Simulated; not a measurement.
Reactions of `O[SiH](F)I`.

Calculated with an electronic-structure code (gas phase, PBE0-D4/def2-TZVP geometries, no zero-point term in ΔE). CBS: MP2 limit from def2 TZ/QZ plus the TZ coupled-cluster correction, frozen cores. DFT in def2-TZVPP. Elements past krypton have def2 core potentials. For Br, Ge, I, Ti outer-core shells are correlated without core-valence functions, which leaves a few kJ/mol of doubt a bond. Scalar relativity is left out up to krypton. Each species was taken in one conformer, which may not be the lowest.

```csv
reaction,PBE0-D4 (eV),HF/CBS(def2) (eV),CCSD(T)/CBS(def2) (eV)
`O[SiH](F)I` + `[Cl][Ge][Br]` → `F[SiH](Cl)I` + `[OH][Ge][Br]`,0.44,0.55,0.42
`O[SiH](F)I` + `O[SiH](O)S` → `O[SiH](O)S[SiH](O)F` + HI,0.04,0.21,0.07
`O[SiH](F)I` + `C=CCS` → `C=C[SiH](O)I` + `FCS`,1.90,2.06,2.03
`O[SiH](F)I` + `C[SiH2]Br` → `O[SiH](F)[SiH2]Br` + `CI`,1.52,1.68,1.56
`O[SiH](F)I` + `C[SiH](O)O` → `C[Si@H](O)O[Si@@H](O)F` + HI,-0.50,-0.72,-0.58
`O[SiH](F)I` + `N[SiH](O)Cl` → `O[Si@H](F)N[Si@H](O)Cl` + HI,0.05,-0.01,0.01
`O[SiH](F)I` + `CCB(C)F` → `CC[SiH](F)I` + `CB(O)F`,-0.42,-0.30,-0.38
`O[SiH](F)I` + `CN(C)[SiH2]O` → `CN([SiH2]O)[SiH](O)F` + `CI`,-0.05,-0.14,-0.18
`O[SiH](F)I` + `O[SiH](O)O` → `O[SiH](O)O[SiH](O)F` + HI,-0.45,-0.72,-0.54
`O[SiH](F)I` + `[SH][Ti]([Cl])([Cl])[Cl]` → `O[SiH](F)S` + `[Cl][Ti]([Cl])([Cl])[I]`,-0.26,-0.23,-0.29
```

Largest T1 diagnostic: 0.026, for `[SH][Ti]([Cl])([Cl])[Cl]`, so its coupled-cluster energy is less sure.

Wall times of runs on species here (2 to 15 atoms): PBE0-D4/def2-TZVPP single point (27 runs), 0.35 to 14 s each on 2 to 4 threads, plus one NVIDIA H100 GPU for 5 of the runs; PBE0-D4/def2-TZVP vibrational analysis (21 runs), 3.6 s to 4 min each on 2 to 4 threads. They ran on various AMD EPYC, Arm Neoverse and Intel Xeon processors (where recorded). Some hosts and some GPUs were shared, and the program was a development build.
